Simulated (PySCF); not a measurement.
Calculation: PBE0-D3(BJ)/def2-TZVP run with PySCF. Gas-phase values, no solvent. 

Reference species (SMILES): `C1CC=1C#C` (neutral, multiplicity 1).

The HOMO–LUMO gap is 5.85 eV. The LUMO comes out as -1.13 eV. The dipole moment is 0.35 D.

Changed species: `C#CC#CC`.

### Question
What does the change do to the HOMO–LUMO gap, LUMO and dipole moment?

### Answer
the HOMO–LUMO gap rises by 0.88 eV, to 6.73 eV; the LUMO increases by 0.69 eV, to -0.44 eV; the dipole moment rises by 1.00 D, to 1.35 D.
